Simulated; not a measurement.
Ideal-gas functions of CH3Cl3SeSi (`C[Se][Si](Cl)(Cl)Cl`) at 400 K and 1 bar, from a frequency run at PBE0-D4/def2-TZVP.

Molar mass 228.44 g/mol, point group Cs (symmetry number 1), electronic degeneracy 1, moments of inertia 435.254, 660.744, 714.773 u Å². Harmonic wavenumbers (cm⁻¹, unscaled): 50, 100, 114, 127, 154, 182, 194, 224, 353, 552, 586, 599, 616, 924, 932, 1308, 1460, 1469, 3083, 3187, 3192.

Use S(trans) = R[1.5 ln M + 2.5 ln T − 1.1517]; rotational temperatures θ = 24.2544 K / I; S(rot) = R[ln(√π/σ · √(T³/θAθBθC)) + 1.5]; for each mode x = 1.438777 ν̃/T, S = R[x/(eˣ − 1) − ln(1 − e⁻ˣ)] and H = RT x/(eˣ − 1); 1 cm⁻¹ = 0.0119627 kJ/mol; R = 8.31446 J/(mol·K).

Problem. By hand: the entropy, in J/(mol·K).

Solution. Translation 182.7. Rotation: θ = 0.0557, 0.0367, 0.0339 K, giving 131.8. Vibration, mode by mode: 22.59, 16.86, 15.78, 14.90, 13.33, 11.98, 11.47, 10.33, 6.87, 3.86, 3.50, 3.37, 3.22, 1.34, 1.31, 0.43, 0.27, 0.27, 0.00, 0.00, 0.00, in all 141.7. Electronic 0.0. Sum 456.2 J/(mol·K).

Problem. By hand: H − E and G − E in kJ/mol, counted from the electronic energy.

Solution. Zero-point energy ½ × 19406 × 0.0119627 = 116.1; thermal vibration 27.1; translation, rotation and pV give 4 RT = 13.3. H − E = 156.5 kJ/mol, and G − E = 156.5 − 400 × 456.2/1000 = -26.0 kJ/mol.

Vibration gives 31 % of the entropy, 70.1 J/(mol·K) of it from the modes under 150 cm⁻¹: soft modes count most, and the harmonic formula is weakest for them. The sum counts one conformer and one mirror image; others add a mixing term.

Wall times of runs on this molecule (9 atoms): PBE0-D4/def2-TZVP relaxation, 57 s; PBE0-D4/def2-TZVP vibrational analysis, 5.5 min. They ran on 4 threads of Intel Xeon Platinum 8259CL. The hosts were shared, so the times are rough. The program was a development build.
